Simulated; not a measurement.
Species: Hs IV. Configuration: [Hg] 5f14 6p5.5 6d4 7s1 6f0.5 (fractional occupations, a model configuration).

Method: non-relativistic Kohn-Sham, TPSS, spin-polarised, spherical densities, point nucleus; open shells are filled with parallel spins first (spin-orbit coupling, left out, can overturn this in heavy ions); meta-GGA in the generalised Kohn-Sham scheme; relativity is left out, which matters for an element this heavy; computed with a radial shooting solver on a logarithmic mesh with Libxc functionals.

Energy parts (eV):
total: -1021926.96
kinetic: 1021756.34
electron-nucleus: -2419965.04
Hartree: 391640.35
exchange-correlation: -15358.61

Orbitals (lengths in bohr, moments of r in powers of bohr):
\begin{tabular}{lrrr}
orbital & occ. & eigenvalue (eV) & <1/r> \\ \hline
1s up & 1 & -140248.4 & 107.5 \\
1s down & 1 & -140248.4 & 107.5 \\
2s up & 1 & -25157.13 & 25.65 \\
2s down & 1 & -25156.93 & 25.65 \\
2p up & 3 & -24465.37 & 25.70 \\
2p down & 3 & -24465.21 & 25.70 \\
3s up & 1 & -6714.519 & 10.25 \\
3s down & 1 & -6714.446 & 10.25 \\
3p up & 3 & -6364.811 & 10.22 \\
3p down & 3 & -6364.732 & 10.22 \\
3d up & 5 & -5713.451 & 10.19 \\
3d down & 5 & -5713.315 & 10.19 \\
4s up & 1 & -1875.225 & 4.796 \\
4s down & 1 & -1875.126 & 4.796 \\
4p up & 3 & -1704.538 & 4.727 \\
4p down & 3 & -1704.416 & 4.727 \\
4d up & 5 & -1384.742 & 4.598 \\
4d down & 5 & -1384.576 & 4.598 \\
4f up & 7 & -935.3893 & 4.413 \\
4f down & 7 & -935.2188 & 4.413 \\
5s up & 1 & -465.7234 & 2.335 \\
5s down & 1 & -465.4377 & 2.334 \\
5p up & 3 & -392.6224 & 2.251 \\
5p down & 3 & -392.3421 & 2.250 \\
5d up & 5 & -260.7854 & 2.069 \\
5d down & 5 & -260.4658 & 2.070 \\
6s up & 1 & -99.2139 & 1.027 \\
6s down & 1 & -96.2246 & 1.040 \\
5f up & 7 & -95.7358 & 1.700 \\
5f down & 7 & -95.0471 & 1.708 \\
6p up & 3 & -76.3131 & 0.9384 \\
6p down & 2.5 & -72.9382 & 0.9499 \\
6d up & 4 & -40.6750 & 0.7379 \\
6d down & 0 & -36.9112 & 0.7387 \\
7s up & 1 & -28.6591 & 0.4535 \\
7s down & 0 & -25.9561 & 0.4443 \\
7p up & 0 & -22.6352 & 0.3993 \\
7d up & 0 & -14.1411 & 0.2976 \\
6f up & 0.5 & -13.0854 & 0.3628 \\
\end{tabular}

The highest occupied level is 6f up at -13.085 eV. The configuration is held as typed, so some empty levels lie below it. Summed over all electrons, <r^2> = 63.89 bohr^2, which gives a Langevin (diamagnetic) susceptibility term of -50.6 x 10^-6 cm^3/mol. The electron density at the nucleus is 9.143e+05 e/bohr^3.

The calculation behind this needed 0.34 s on one thread (processor not recorded).
